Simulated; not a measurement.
Two isomers of C2H8OSSi: A = `[SiH3]OCCS`, B = `CO[SiH](C)S`.

Program: an electronic-structure code. Geometries: PBE0-D4/def2-TZVP. ΔE: electronic, gas phase. CBS: MP2 limit from def2 TZ/QZ plus the TZ coupled-cluster correction, frozen cores. Functionals use def2-TZVPP. B3LYP here is the variant with VWN-RPA as its local correlation; programs differ in this. One conformer a species, not always the lowest.

A:

```xyz
13

Si    0.044    2.044    1.182
O    -0.073    0.424    0.924
C     0.143   -0.161   -0.342
C    -0.040   -1.657   -0.219
S     0.266   -2.523   -1.774
H     1.411    2.535    0.855
H    -0.930    2.784    0.330
H    -0.255    2.262    2.616
H     1.153    0.056   -0.709
H    -0.569    0.241   -1.076
H    -1.034   -1.894    0.162
H     0.687   -2.061    0.488
H    -0.802   -2.049   -2.437
```

B:

```xyz
13

C    -0.995    0.801    1.715
O    -0.480    0.887    0.408
Si    0.460   -0.269   -0.276
C     0.774    0.264   -2.020
S    -0.500   -2.189   -0.317
H    -0.195    0.694    2.457
H    -1.542    1.721    1.929
H    -1.682   -0.047    1.814
H     1.699   -0.436    0.532
H     1.481   -0.410   -2.508
H    -0.156    0.265   -2.593
H     1.185    1.276   -2.036
H    -0.050   -2.556    0.894
```

(1) Which isomer does CCSD(T)/CBS put lower? Give the gap. (Best estimate.)

(2) Give E(B) − E(A) in kJ/mol with ωB97M-V, PBE-D4, r2SCAN-D4, PBE0-D4, B3LYP-D4, B2PLYP, CCSD(T)/def2-TZVPP. (Estimate.)

Largest T1 diagnostic: 0.011.

Answers

(1) The calculation gave: B, by 158.9 kJ/mol.

(2) The program gave: ωB97M-V -161.7, PBE-D4 -162.3, r2SCAN-D4 -167.3, PBE0-D4 -163.3, B3LYP-D4 -159.7, B2PLYP -157.4, CCSD(T)/def2-TZVPP -155.4. None reverses the order clearly.

The D4 term adds −4.1 kJ/mol with B3LYP and −2.3 kJ/mol with PBE0; it sums over pairs of atoms, weighted by their polarisabilities, and B3LYP, whose exchange is more repulsive, gets the larger term. In def2-TZVPP, CCSD(T) changes the Hartree–Fock value by −7.3 kJ/mol (the triples alone add −0.8 kJ/mol) and MP2 changes it by −12.9 kJ/mol.

Wall times of runs on species here (13 atoms): PBE-D4/def2-TZVPP single point (2 runs), 3.7 to 9 s each on 2 to 4 threads, plus one NVIDIA H100 GPU for one of the runs; r2SCAN-D4/def2-TZVPP single point (2 runs), 7.5 to 12 s each on 2 to 4 threads, plus one NVIDIA H100 GPU for one of the runs; wB97M-V/def2-TZVPP single point (2 runs), 13 to 19 s each on 2 to 4 threads, plus one NVIDIA H100 GPU for one of the runs; PBE0-D4/def2-TZVP vibrational analysis, 4.7 min on 4 threads. The processor was AMD EPYC 7R13 (where recorded). Some hosts and some GPUs were shared with other jobs. The program was a development build.
